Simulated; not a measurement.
Job for Al(F)2(Me)(SH2) (CH5AlF2S), SMILES S.[F][Al]([CH3])[F] (of its parts, which are bonded in the computed structure), neutral, multiplicity 1, B3LYP-D3(BJ)/def2-SVP.

Input:
```yaml
crystal:
  periodic: [false, false, false]
  atoms:
    - {symbol: Al, position_ang: [0.60239270, 0.42271826, 0.03347611]}
    - {symbol: F, position_ang: [1.57564965, -0.77181986, -0.58663345]}
    - {symbol: F, position_ang: [0.51817150, 0.33868967, 1.69452918]}
    - {symbol: C, position_ang: [0.03354975, 2.01703656, -0.97849711]}
    - {symbol: H, position_ang: [-0.79981600, 2.53203726, -0.49812035]}
    - {symbol: H, position_ang: [-0.27750126, 1.76926180, -1.99449139]}
    - {symbol: H, position_ang: [0.83663771, 2.74997819, -1.07362870]}
    - {symbol: S, position_ang: [-1.51130591, -1.10989592, -0.14099919]}
    - {symbol: H, position_ang: [-0.68737255, -2.11553994, 0.14381822]}
    - {symbol: H, position_ang: [-1.76784748, -0.87678750, 1.14314119]}
basis:
  gaussian:
    orbitals: def2-SVP
hamiltonian:
  xc: b3lyp
  dispersion: d3bj
relax: {f_tol: 0.002, max_steps: 200}
```

Log of the run:

```
WARN dft: RAYON_NUM_THREADS=1 ignored (pool sized by the plan → 1); use --threads N
Functional definition: B3LYP
integrals: 0.05 GiB planned
1048 factors; integrals over basis functions are off by at most 3.4e-4 eV
mean field: 0.43 GiB planned
mean field evaluation 1: about -23970.7812 eV, gradient 6.8e1 eV
mean field evaluation 2: about -23962.3542 eV, gradient 9.6e1 eV
mean field evaluation 4: about -23979.8886 eV, gradient 3.6e0 eV
mean field evaluation 8: about -23979.9351 eV, gradient 7.4e-2 eV
mean field evaluation 16: about -23979.9351 eV, gradient 1.6e-5 eV
mean field -23979.93507886 eV, -881.2463599645 hartree, gradient 1.6e-5 eV, S^2 0.000000; 0 other end points of the search recorded, 0 dependent functions left out
the calculation of the forces begins
reference -23979.93533669 eV, -881.2463694393 hartree; 29, 29 occupied and 74, 74 virtual orbitals, 1048 factors
relax step   1: F+E_penalty+E_count = -23980.29049702 eV  Δ(F+E_penalty+E_count) = +0.000e0 eV  max|allowed force component| = 7.337e-1 eV/Å  Δτ_max = 0.0000 Å  (26 SCF iters, accepted)
these checks for a lower state are left out or cut short: starts, cluster_reference, orbital_swaps, neighbouring_geometries, increment
integrals: 0.05 GiB planned
1048 factors; integrals over basis functions are off by at most 3.9e-4 eV
mean field: 0.43 GiB planned
mean field -23979.95013782 eV, -881.2469133709 hartree, gradient 6.3e-6 eV, S^2 0.000000; 0 other end points of the search recorded, 0 dependent functions left out
the calculation of the forces begins
reference -23979.95039729 eV, -881.2469229061 hartree; 29, 29 occupied and 74, 74 virtual orbitals, 1048 factors
relax step   2: F+E_penalty+E_count = -23980.29780039 eV  Δ(F+E_penalty+E_count) = -7.303e-3 eV  max|allowed force component| = 6.904e-1 eV/Å  Δτ_max = 0.1904 Å  (29 SCF iters, accepted)
these checks for a lower state are left out or cut short: starts, cluster_reference, orbital_swaps, neighbouring_geometries, increment
integrals: 0.05 GiB planned
1048 factors; integrals over basis functions are off by at most 3.6e-4 eV
mean field: 0.43 GiB planned
mean field -23980.00102505 eV, -881.2487834421 hartree, gradient 1.5e-5 eV, S^2 0.000000; 0 other end points of the search recorded, 0 dependent functions left out
the calculation of the forces begins
reference -23980.00128578 eV, -881.2487930236 hartree; 29, 29 occupied and 74, 74 virtual orbitals, 1048 factors
relax step   3: F+E_penalty+E_count = -23980.35047731 eV  Δ(F+E_penalty+E_count) = -5.268e-2 eV  max|allowed force component| = 2.840e-1 eV/Å  Δτ_max = 0.1104 Å  (29 SCF iters, accepted)
these checks for a lower state are left out or cut short: starts, cluster_reference, orbital_swaps, neighbouring_geometries, increment
integrals: 0.05 GiB planned
1048 factors; integrals over basis functions are off by at most 3.6e-4 eV
mean field: 0.43 GiB planned
mean field evaluation 32: about -23979.9917 eV, gradient 1.2e-2 eV
mean field -23980.00684208 eV, -881.2489972141 hartree, gradient 1.1e-5 eV, S^2 0.000000; 0 other end points of the search recorded, 0 dependent functions left out
the calculation of the forces begins
reference -23980.00710141 eV, -881.2490067443 hartree; 29, 29 occupied and 74, 74 virtual orbitals, 1048 factors
relax step   4: F+E_penalty+E_count = -23980.35885256 eV  Δ(F+E_penalty+E_count) = -8.375e-3 eV  max|allowed force component| = 1.798e-1 eV/Å  Δτ_max = 0.0588 Å  (27 SCF iters, accepted)
these checks for a lower state are left out or cut short: starts, cluster_reference, orbital_swaps, neighbouring_geometries, increment
integrals: 0.05 GiB planned
1048 factors; integrals over basis functions are off by at most 3.5e-4 eV
mean field: 0.43 GiB planned
mean field -23980.01252831 eV, -881.2492061792 hartree, gradient 1.1e-5 eV, S^2 0.000000; 0 other end points of the search recorded, 0 dependent functions left out
the calculation of the forces begins
reference -23980.01278711 eV, -881.2492156898 hartree; 29, 29 occupied and 74, 74 virtual orbitals, 1048 factors
relax step   5: F+E_penalty+E_count = -23980.36624225 eV  Δ(F+E_penalty+E_count) = -7.390e-3 eV  max|allowed force component| = 1.795e-1 eV/Å  Δτ_max = 0.1007 Å  (29 SCF iters, accepted)
these checks for a lower state are left out or cut short: starts, cluster_reference, orbital_swaps, neighbouring_geometries, increment
integrals: 0.05 GiB planned
1048 factors; integrals over basis functions are off by at most 3.6e-4 eV
mean field: 0.43 GiB planned
mean field -23980.01942072 eV, -881.2494594706 hartree, gradient 1.1e-5 eV, S^2 0.000000; 0 other end points of the search recorded, 0 dependent functions left out
the calculation of the forces begins
reference -23980.01968014 eV, -881.2494690042 hartree; 29, 29 occupied and 74, 74 virtual orbitals, 1048 factors
relax step   6: F+E_penalty+E_count = -23980.37022907 eV  Δ(F+E_penalty+E_count) = -3.987e-3 eV  max|allowed force component| = 1.075e-1 eV/Å  Δτ_max = 0.0986 Å  (28 SCF iters, accepted)
these checks for a lower state are left out or cut short: starts, cluster_reference, orbital_swaps, neighbouring_geometries, increment
integrals: 0.05 GiB planned
1048 factors; integrals over basis functions are off by at most 3.6e-4 eV
mean field: 0.43 GiB planned
mean field -23980.02199487 eV, -881.2495540688 hartree, gradient 1.1e-5 eV, S^2 0.000000; 0 other end points of the search recorded, 0 dependent functions left out
the calculation of the forces begins
reference -23980.02225457 eV, -881.2495636124 hartree; 29, 29 occupied and 74, 74 virtual orbitals, 1048 factors
relax step   7: F+E_penalty+E_count = -23980.37358881 eV  Δ(F+E_penalty+E_count) = -3.360e-3 eV  max|allowed force component| = 2.189e-2 eV/Å  Δτ_max = 0.0848 Å  (28 SCF iters, accepted)
these checks for a lower state are left out or cut short: starts, cluster_reference, orbital_swaps, neighbouring_geometries, increment
integrals: 0.05 GiB planned
1048 factors; integrals over basis functions are off by at most 3.6e-4 eV
mean field: 0.43 GiB planned
mean field evaluation 64: about -23980.0208 eV, gradient 1.1e-5 eV
mean field -23980.02080970 eV, -881.2495105146 hartree, gradient 1.1e-5 eV, S^2 0.000000; 0 other end points of the search recorded, 0 dependent functions left out
the calculation of the forces begins
reference -23980.02106941 eV, -881.2495200587 hartree; 29, 29 occupied and 74, 74 virtual orbitals, 1048 factors
relax step   8: F+E_penalty+E_count = -23980.37281758 eV  Δ(F+E_penalty+E_count) = +7.712e-4 eV  max|allowed force component| = 2.175e-1 eV/Å  Δτ_max = 0.0899 Å  (28 SCF iters, rejected (line search))
these checks for a lower state are left out or cut short: starts, cluster_reference, orbital_swaps, neighbouring_geometries, increment
integrals: 0.05 GiB planned
1048 factors; integrals over basis functions are off by at most 3.6e-4 eV
mean field: 0.43 GiB planned
mean field -23980.02197612 eV, -881.2495533795 hartree, gradient 1.2e-5 eV, S^2 0.000000; 0 other end points of the search recorded, 0 dependent functions left out
the calculation of the forces begins
reference -23980.02223557 eV, -881.2495629142 hartree; 29, 29 occupied and 74, 74 virtual orbitals, 1048 factors
relax step   9: F+E_penalty+E_count = -23980.37440798 eV  Δ(F+E_penalty+E_count) = -8.192e-4 eV  max|allowed force component| = 1.408e-2 eV/Å  Δτ_max = 0.0449 Å  (27 SCF iters, accepted)
these checks for a lower state are left out or cut short: starts, cluster_reference, orbital_swaps, neighbouring_geometries, increment
integrals: 0.05 GiB planned
1048 factors; integrals over basis functions are off by at most 3.6e-4 eV
mean field: 0.43 GiB planned
mean field -23980.02149319 eV, -881.2495356324 hartree, gradient 1.0e-5 eV, S^2 0.000000; 0 other end points of the search recorded, 0 dependent functions left out
the calculation of the forces begins
reference -23980.02175324 eV, -881.2495451892 hartree; 29, 29 occupied and 74, 74 virtual orbitals, 1048 factors
relax step  10: F+E_penalty+E_count = -23980.37384390 eV  Δ(F+E_penalty+E_count) = +5.641e-4 eV  max|allowed force component| = 1.049e-1 eV/Å  Δτ_max = 0.0684 Å  (28 SCF iters, rejected (line search))
these checks for a lower state are left out or cut short: starts, cluster_reference, orbital_swaps, neighbouring_geometries, increment
integrals: 0.05 GiB planned
1048 factors; integrals over basis functions are off by at most 3.6e-4 eV
mean field: 0.43 GiB planned
mean field -23980.02242700 eV, -881.2495699493 hartree, gradient 1.2e-5 eV, S^2 0.000000; 0 other end points of the search recorded, 0 dependent functions left out
the calculation of the forces begins
reference -23980.02268661 eV, -881.2495794899 hartree; 29, 29 occupied and 74, 74 virtual orbitals, 1048 factors
relax step  11: F+E_penalty+E_count = -23980.37472112 eV  Δ(F+E_penalty+E_count) = -3.131e-4 eV  max|allowed force component| = 1.864e-2 eV/Å  Δτ_max = 0.0338 Å  (27 SCF iters, accepted)
these checks for a lower state are left out or cut short: starts, cluster_reference, orbital_swaps, neighbouring_geometries, increment
integrals: 0.05 GiB planned
1048 factors; integrals over basis functions are off by at most 3.6e-4 eV
mean field: 0.43 GiB planned
mean field -23980.02249035 eV, -881.2495722772 hartree, gradient 1.2e-5 eV, S^2 0.000000; 0 other end points of the search recorded, 0 dependent functions left out
the calculation of the forces begins
reference -23980.02275008 eV, -881.2495818221 hartree; 29, 29 occupied and 74, 74 virtual orbitals, 1048 factors
relax step  12: F+E_penalty+E_count = -23980.37480901 eV  Δ(F+E_penalty+E_count) = -8.789e-5 eV  max|allowed force component| = 2.208e-2 eV/Å  Δτ_max = 0.0262 Å  (27 SCF iters, accepted)
these checks for a lower state are left out or cut short: starts, cluster_reference, orbital_swaps, neighbouring_geometries, increment
integrals: 0.05 GiB planned
1048 factors; integrals over basis functions are off by at most 3.6e-4 eV
mean field: 0.43 GiB planned
mean field evaluation 96: about -23980.0226 eV, gradient 4.7e-4 eV
mean field -23980.02256679 eV, -881.2495750863 hartree, gradient 1.3e-5 eV, S^2 0.000000; 0 other end points of the search recorded, 0 dependent functions left out
the calculation of the forces begins
reference -23980.02282657 eV, -881.2495846333 hartree; 29, 29 occupied and 74, 74 virtual orbitals, 1048 factors
relax step  13: F+E_penalty+E_count = -23980.37481579 eV  Δ(F+E_penalty+E_count) = -6.774e-6 eV  max|allowed force component| = 2.008e-2 eV/Å  Δτ_max = 0.0120 Å  (22 SCF iters, accepted)
these checks for a lower state are left out or cut short: starts, cluster_reference, orbital_swaps, neighbouring_geometries, increment
integrals: 0.05 GiB planned
1048 factors; integrals over basis functions are off by at most 3.6e-4 eV
mean field: 0.43 GiB planned
mean field -23980.02260076 eV, -881.2495763347 hartree, gradient 7.7e-6 eV, S^2 0.000000; 0 other end points of the search recorded, 0 dependent functions left out
the calculation of the forces begins
reference -23980.02286052 eV, -881.2495858808 hartree; 29, 29 occupied and 74, 74 virtual orbitals, 1048 factors
relax step  14: F+E_penalty+E_count = -23980.37486772 eV  Δ(F+E_penalty+E_count) = -5.193e-5 eV  max|allowed force component| = 6.563e-4 eV/Å  Δτ_max = 0.0038 Å  (23 SCF iters, accepted)
integrals: 0.05 GiB planned
1048 factors; integrals over basis functions are off by at most 3.6e-4 eV
mean field: 0.43 GiB planned
mean field -23980.02260076 eV, -881.2495763347 hartree, gradient 7.7e-6 eV, S^2 0.000000; 1 other end points of the search recorded, 0 dependent functions left out
the calculation of the forces begins
reference -23980.02286052 eV, -881.2495858808 hartree; 29, 29 occupied and 74, 74 virtual orbitals, 1048 factors
Total energy: -23980.37512748 eV, -881.2625314527 hartree
Atom 0 at     0.497548     0.468044     0.077710 Å, force    -0.000224    -0.000240    -0.000239 eV/Å
Atom 1 at     1.492835    -0.748919    -0.514628 Å, force    -0.000072     0.000110     0.000190 eV/Å
Atom 2 at     0.481819     0.565027     1.754816 Å, force     0.000158     0.000043     0.000362 eV/Å
Atom 3 at     0.065941     2.013379    -1.009223 Å, force     0.000656     0.000497     0.000293 eV/Å
Atom 4 at    -0.806284     2.556931    -0.609200 Å, force    -0.000284     0.000152     0.000137 eV/Å
Atom 5 at    -0.161866     1.724531    -2.048882 Å, force    -0.000227    -0.000279    -0.000428 eV/Å
Atom 6 at     0.907328     2.726265    -1.044751 Å, force    -0.000269    -0.000495     0.000082 eV/Å
Atom 7 at    -1.614916    -1.045616     0.012715 Å, force     0.000298    -0.000436    -0.000168 eV/Å
Atom 8 at    -0.815607    -2.111688    -0.232459 Å, force    -0.000241     0.000246    -0.000169 eV/Å
Atom 9 at    -1.524241    -1.192276     1.356497 Å, force     0.000205     0.000402    -0.000059 eV/Å
Dipole moment:    -0.617845    -0.305833    -0.098166 e Å
```

The run converged.
